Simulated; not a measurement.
Ideal-gas functions of `N[SiH](O)Cl` at 298.15 K and 1 bar, from a frequency run at PBE0-D4/def2-TZVP.

Molar mass 97.58 g/mol, point group C1 (symmetry number 1), electronic degeneracy 1, moments of inertia 77.228, 148.48, 203.048 u Å². Harmonic wavenumbers (cm⁻¹, unscaled): 183, 216, 262, 327, 338, 405, 530, 752, 806, 837, 891, 917, 962, 1573, 2273, 3613, 3712, 3905.

Use S(trans) = R[1.5 ln M + 2.5 ln T − 1.1517]; rotational temperatures θ = 24.2544 K / I; S(rot) = R[ln(√π/σ · √(T³/θAθBθC)) + 1.5]; for each mode x = 1.438777 ν̃/T, S = R[x/(eˣ − 1) − ln(1 − e⁻ˣ)] and H = RT x/(eˣ − 1); 1 cm⁻¹ = 0.0119627 kJ/mol; R = 8.31446 J/(mol·K).

By hand: the entropy, in J/(mol·K).

Translation 166.0. Rotation: θ = 0.3141, 0.1634, 0.1195 K, giving 109.5. Vibration, mode by mode: 9.61, 8.34, 6.90, 5.33, 5.11, 3.95, 2.46, 1.05, 0.85, 0.75, 0.61, 0.55, 0.46, 0.04, 0.00, 0.00, 0.00, 0.00, in all 46.0. Electronic 0.0. Sum 321.5 J/(mol·K).

By hand: H − E and G − E in kJ/mol, counted from the electronic energy.

Zero-point energy ½ × 22502 × 0.0119627 = 134.6; thermal vibration 8.5; translation, rotation and pV give 4 RT = 9.9. H − E = 153.0 kJ/mol, and G − E = 153.0 − 298.15 × 321.5/1000 = 57.1 kJ/mol.

Vibration gives 14 % of the entropy. The sum counts one conformer and one mirror image; others add a mixing term.

Wall times of runs on this molecule (8 atoms): PBE0-D4/def2-TZVP relaxation, 37 s; PBE0-D4/def2-TZVP vibrational analysis, 2.2 min. They ran on 2 threads (processor not recorded). The program was a development build.
